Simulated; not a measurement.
Si3+, 11 electrons, occupied as [Ne] 3s1 (the NIST ground configuration).

Calculated with a radial shooting solver on a logarithmic mesh with Libxc functionals: Dirac Kohn-Sham, PBE, spin-unpolarised, spherical densities, point nucleus.

Energy parts (hartree):
| part | energy |
|---|---|
| total | -287.71662 |
| kinetic | 288.62071 |
| electron-nucleus | -672.49019 |
| Hartree | 115.95628 |
| exchange-correlation | -19.80341 |

Orbitals (lengths in bohr, moments of r in powers of bohr; <r^-3> diverges for s and p1/2; r(max) is where P^2 peaks):
orbital  occ.  eigenvalue (hartree)      <r^4>     <r>   r(max)  <r^-3>
1s1/2       2             -67.01180  0.0007203  0.1113  0.07260       -
2s1/2       2              -6.46306     0.2697  0.5660   0.4539       -
2p1/2       2              -4.86710     0.2820  0.5327   0.3858       -
2p3/2       4              -4.84309     0.2861  0.5349   0.3875   48.37
3s1/2       1              -1.45111      23.46   1.846    1.627       -

The highest occupied level is 3s1/2 at -39.487 eV. Summed over all electrons, <r^2> = 6.844 bohr^2, which gives a Langevin (diamagnetic) susceptibility term of -5.42 x 10^-6 cm^3/mol.

Run on one thread of a shared host, so times are rough (Arm Neoverse N1): 0.08 s of CPU time, 0.08 s wall, 14 iterations on 2476 mesh points.
